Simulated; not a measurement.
Results of a calculation; reference values are marked as such.
Species: Es+. Configuration: [Rn] 5f11 7s1. Code: a radial shooting solver on a logarithmic mesh with Libxc functionals. Model: Dirac Kohn-Sham, BLYP, spin-unpolarised, spherical densities, finite nucleus; open shells fill j = l - 1/2 first; Fermi nuclear charge, rms radius 5.85 fm (estimated from 0.836 A^(1/3) + 0.57 fm).

Radial electron density D(r) = 4 pi r^2 rho(r):

r (bohr)  D(r) (e/bohr)
0.002498          91.90
0.002931          105.3
0.003413          118.2
0.004005          131.3
0.0047            143.1
0.005515          152.5
0.006472          158.7
0.007595          160.9
0.008913          158.9
0.01046           153.6
0.01218           147.1
0.01429           141.2
0.01677           139.4
0.01968           144.4
0.02309           156.6
0.0271            173.1
0.0318            188.3
0.03732           195.1
0.04344           190.3
0.05098           176.1
0.05983           162.1
0.07021           159.9
0.08239           172.5
0.09669           189.0
0.1135            190.9
0.1332            169.9
0.155             141.0
0.1819            124.6
0.2135            131.4
0.2505            143.3
0.294             135.0
0.345             103.9
0.4048            70.76
0.4751            53.55
0.5531            50.16
0.649             48.04
0.7616            40.97
0.8938            31.47
1.049             23.41
1.231             17.47
1.444             12.62
1.695             8.372
1.973             5.127
2.316             2.796
2.718             1.468
3.189            0.7952
3.742            0.4493
4.392            0.2450
5.154            0.1162
6.048           0.04410
7.041           0.01354
8.262          0.002842
9.696         0.0004095

D(r) has 4 maxima, at r = 0.00759, 0.0376, 0.106, 0.259 bohr, and minima at 0.0162, 0.0664, 0.186 bohr, inside which lie 2.12, 10.80, 30.26 electrons.

The calculation behind this took 0.25 s (wall time) on one thread (processor not recorded).
